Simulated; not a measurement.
Fractional charge and spin in the 6s shell of protactinium: the spin-up occupation runs from 0 to 1 and the spin-down occupation from 0 to 1; the fullest corner is Pa3+, [Xe] 4f14 5d10 5f(up 1, down 1) 6p6 6s(up 1, down 1). Calculated with a radial shooting solver on a logarithmic mesh with Libxc functionals: scalar-relativistic Kohn-Sham, r2SCAN, spin-polarised, spherical densities, finite nucleus; meta-GGA in the generalised Kohn-Sham scheme; Fermi nuclear charge, rms radius of each element as measured or else 0.836 A^(1/3) + 0.57 fm. Energy (eV) above the fullest corner. The planes named below are the two flat planes that join the four corners, with an edge along up + down = one added electron.

down \ up        0     0.25      0.5    0.75       1
0          163.902  140.427  117.760  95.899  74.842
0.25       140.427  117.869   96.109  75.147  54.978
0.5        117.760   96.109   75.248  55.175  35.887
0.75        95.899   75.147   55.175  35.982  17.562
1           74.842   54.978   35.887  17.562   0.000

Corners above the fullest one (they belong to Pa4+ and the next ion): (up 1, down 0) 74.842 eV, (up 0, down 1) 74.842 eV, (up 0, down 0) 163.90 eV. With half an added electron in each spin the energy lies 0.407 eV from the planes, and with half an added electron in spin up alone -1.611 eV. The planes are only a guide here: the flat-plane condition holds for ground states with one frontier orbital, while this shell lies below other occupied shells, so the corners above the fullest one are inner-hole states and not the ground states of those ions.

Run times: 15 timed runs behind this needed 0.35 to 0.39 s of wall time each (median 0.36 s), on one thread (processor not recorded).
